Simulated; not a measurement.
Q: These are the eigenvalues of the occupied orbitals of an atom or ion with whole-number occupations (eV). All-electron calculation, scalar-relativistic Kohn-Sham, r2SCAN, spin-unpolarised, spherical densities, finite nucleus; meta-GGA in the generalised Kohn-Sham scheme; Fermi nuclear charge, rms radius of each element as measured or else 0.836 A^(1/3) + 0.57 fm. Program: a radial shooting solver on a logarithmic mesh with Libxc functionals.

orbital  eigenvalue
1s        -153916.2
2s        -30163.50
2p        -23889.48
3s        -7903.421
3p        -6200.391
3d        -4972.772
4s        -2155.280
4p        -1600.532
4d        -1130.278
4f        -664.7552
5s        -511.2280
5p        -332.9960
5d        -169.3449
6s         -80.2810
6p         -38.7737
5f         -20.1620
7s         -11.5281

Which element is it, and in what charge state? The configuration may be excited.

A: Z = 103, lawrencium, charge +1: Lr+ in [Rn] 5f14 7s2. The list shows which subshells hold electrons but not how many an open one holds; the 1s level, -5656.3 hartree, gives Z - s = 106.4 by -(Z - s)^2/2, which with screening and relativity narrows Z to a few neighbours, and the depths of the outer levels then fix element, charge and occupations together.

Run time: the calculation behind this took 0.25 s of wall time on one thread (processor not recorded).
